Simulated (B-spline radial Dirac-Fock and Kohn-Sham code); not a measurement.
# Electron momentum distribution of No⁵⁷⁺: Compton profiles

System: nobelium as No⁵⁷⁺, configuration 1s2 2s2 2p6 3s2 3p6 3d10 4s2 4p6 4d9.

Input file task.json (cfg lists n, l and occupation; rrms is the nuclear radius in fm):

```json
{"items": [{
  "Z": 102,
  "q": 57,
  "cfg": [[1, 0, 2], [2, 0, 2], [2, 1, 6], [3, 0, 2], [3, 1, 6], [3, 2, 10], [4, 0, 2], [4, 1, 6], [4, 2, 9]],
  "A": 259,
  "rrms": 5.8989,
  "do": ["scatter"],
  "s": [0.0, 0.04, 0.05, 0.06, 0.07, 0.09, 0.12, 0.15, 0.19, 0.24, 0.3, 0.38, 0.48, 0.61, 0.77, 0.98, 1.24, 1.57, 1.98, 2.51, 3.17, 4.01, 5.07],
  "pz": [0, 0.1, 0.2, 0.3, 0.4, 0.5, 0.6, 0.8, 1.0, 1.2, 1.4, 1.6, 1.8, 2.0, 2.5, 3.0, 4.0, 5.0, 7.0, 10.0, 15.0, 20.0, 30.0, 40.0, 60.0, 100.0],
  "hv_scatter": [2000, 5000, 8047.8, 17479.3, 30000, 50000, 100000, 500000]
}]}
```

Command: `python xray_run.py task.json out`

Model: the impulse approximation on relativistic Hartree-Fock (Dirac-Fock) wave functions, averaged over the configuration. Program: a radial atomic solver. pz is in atomic units of momentum; subshell profiles are per electron, for a selection of subshells; open shells are spread over both j values by their weights.

```tsv
pz	J total	J 2s1/2	J 2p1/2	J 3s1/2	J 4d5/2
0	1.558	0.0227	0.0107	0.0491	0.0449
0.6	1.555	0.0227	0.0107	0.0489	0.0449
0.8	1.553	0.0226	0.0107	0.0488	0.0449
1	1.549	0.0226	0.0107	0.0486	0.0449
1.2	1.546	0.0226	0.0107	0.0483	0.0449
1.4	1.541	0.0226	0.0107	0.0480	0.0449
1.6	1.535	0.0225	0.0107	0.0477	0.0449
1.8	1.529	0.0225	0.0107	0.0473	0.0449
2	1.522	0.0225	0.0107	0.0469	0.0449
2.5	1.501	0.0224	0.0107	0.0456	0.0448
3	1.475	0.0222	0.0107	0.0442	0.0447
4	1.407	0.0219	0.0107	0.0407	0.0442
5	1.320	0.0215	0.0107	0.0366	0.0430
7	1.105	0.0204	0.0107	0.0277	0.0368
10	0.7820	0.0183	0.0106	0.0158	0.0209
15	0.4647	0.0140	0.0103	0.00560	0.00451
20	0.3112	0.00986	0.00977	0.00385	0.00271
30	0.1463	0.00389	0.00783	0.00305	0.00172
40	0.07411	0.00135	0.00558	0.00121	0.000568
60	0.02508	0.000526	0.00237	0.000146	5.33e-05
100	0.006308	0.000395	0.000432	9.93e-05	1.19e-06
```

J(0) = 1.558. The 4d5/2 subshell gives the largest part, 16 %.

Mean momentum ⟨p⟩ by subshell (a.u.): 1s1/2 138, 2s1/2 48.9, 2p1/2 62.8, 2p3/2 46.7, 3s1/2 24.0, 3p1/2 28.4, 3p3/2 23.7, 3d3/2 28.3, 3d5/2 27.0, 4s1/2 14.1, 4p1/2 15.8, 4p3/2 14.1, 4d3/2 16.0, 4d5/2 15.5.

Values without a named source are computed, but for edge energies of neutral atoms, which are taken from tables.
